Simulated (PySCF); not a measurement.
Values are calculated unless marked as measured or tabulated.
C2H9GeOSi

C2H9GeOSi is a small molecule (built as: Si site whose three back bonds go to CH3, CH3, GeH3; end group O), neutral, doublet. The structure, one conformer, was relaxed in the gas phase by PBE0-D3(BJ)/def2-SVP. No frequency run checks that it is a minimum.

SMILES: C[Si](C)([O])[GeH3]

```tsv
atom	x (Å)	y (Å)	z (Å)
Si1	-0.330	0.058	-0.443
C2	-1.369	-1.305	0.307
C3	-0.749	1.733	0.278
Ge4	2.062	-0.419	-0.244
O5	0.031	-0.027	-2.021
H6	-1.075	-2.286	-0.092
H7	-2.432	-1.141	0.065
H8	-1.274	-1.320	1.404
H9	-0.126	2.518	-0.175
H10	-0.606	1.745	1.370
H11	-1.806	1.974	0.076
H12	2.872	0.743	-0.834
H13	2.393	-0.548	1.266
H14	2.404	-1.740	-0.943
```

EPR values by unrestricted B3LYP, IGLO-III on C O Si, def2-TZVP-core on Ge, pcH-1 on H (-core: s and p functions uncontracted, three tight s functions added).

(1) Predict g and the largest hyperfine couplings. Where does the spin sit?

(2) How do the isotropic couplings move with BHandHLYP?

Answers

(1) g = 2.0027, 2.0129, 2.0147. The spin sits on O5 (59 %, bonded to 1 Si) by Mulliken populations.
```tsv
atom	isotope	isotropic (MHz)	dipolar, principal values (MHz)
O5	17O	-33.5	-177.0, 87.8, 89.3
H13	1H	140.5	-3.4, 1.2, 2.3
Ge4	73Ge	-76.0	-24.7, 11.3, 13.4
Si1	29Si	36.8	-14.5, 7.2, 7.3
C3	13C	17.4	-2.7, -2.4, 5.1
C2	13C	17.0	-2.6, -2.3, 5.0
```

(2) O5 -33.5 to -55.6 MHz, H13 140.5 to 124.6 MHz, Ge4 -76.0 to -73.5 MHz, Si1 36.8 to 57.5 MHz.

Hyperfine couplings lack scalar relativity, which matters from Cu on.

Timing: of two timed runs behind this (inputs of 14 atoms), the shorter took 3.4 min of wall time and the longer 3.5 min, on one thread of Arm Neoverse V2. The hosts were shared, so the times are rough.
